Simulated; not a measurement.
Start from `OC(F)O[SiH3]` and change one element to get `OC(Cl)O[SiH3]`.

PBE0-D4/def2-TZVP geometries, multiplicity 1. Each molecule was computed in one conformer, which needn't be the lowest.

| property | `OC(F)O[SiH3]` |
| --- | --- |
| HOMO–LUMO gap (PBE/def2-TZVPP) / eV | 6.84 |
| HOMO energy (ωB97M-V/def2-TZVPP) / eV | -11.43 |
| size of the dipole moment (B3LYP/def2-TZVPP) / D | 1.27 |
| ideal-gas entropy at 298 K and 1 bar (rigid rotor, harmonic PBE0-D4/def2-TZVP) / J/(mol·K) | 339 |
| size of the dipole moment (PBE/def2-TZVPP) / D | 1.18 |
| HOMO energy (B3LYP/def2-TZVPP) / eV | -8.89 |

Q: Give the same properties after the change, and the shifts. (Best estimate.)

A: Computed: 
```json
{"property": "HOMO–LUMO gap (PBE/def2-TZVPP) / eV", "`OC(Cl)O[SiH3]`": "6.26", "shift": "-0.58"}
{"property": "HOMO energy (ωB97M-V/def2-TZVPP) / eV", "`OC(Cl)O[SiH3]`": "-11.00", "shift": "0.43"}
{"property": "size of the dipole moment (B3LYP/def2-TZVPP) / D", "`OC(Cl)O[SiH3]`": "1.71", "shift": "0.44"}
{"property": "ideal-gas entropy at 298 K and 1 bar (rigid rotor, harmonic PBE0-D4/def2-TZVP) / J/(mol·K)", "`OC(Cl)O[SiH3]`": "353", "shift": "14"}
{"property": "size of the dipole moment (PBE/def2-TZVPP) / D", "`OC(Cl)O[SiH3]`": "1.66", "shift": "0.48"}
{"property": "HOMO energy (B3LYP/def2-TZVPP) / eV", "`OC(Cl)O[SiH3]`": "-8.36", "shift": "0.53"}
```

With PBE0 the HOMO rises by 0.45 eV and the LUMO falls by 0.12 eV, so the gap narrows by about 0.57 eV. PBE moves the HOMO by 0.47 eV and ωB97M-V by 0.43 eV. Dipoles are sizes alone; their direction can turn. Modes under 60 cm⁻¹, often nearly free rotors, make the harmonic entropy too high.

Positive LUMOs are unbound, so they and the gaps depend on the basis.

B3LYP here is the variant with VWN-RPA as its local correlation; programs differ in this.

Wall-clock times of runs on species here (10 atoms): PBE0-D4/def2-TZVPP single point (2 runs), 2.8 to 3 s each; B97M-V/def2-TZVPP single point (2 runs), 9 to 9.5 s each; wB97M-V/def2-TZVPP single point (2 runs), 10 to 11 s each; PBE0-D4/def2-TZVP relaxation (2 runs), 43 to 63 s each; PBE0-D4/def2-TZVP vibrational analysis (2 runs), 2.2 to 2.3 min each. They ran on 4 threads of Arm Neoverse V1. The hosts were shared, so the times are rough. The program was a development build.
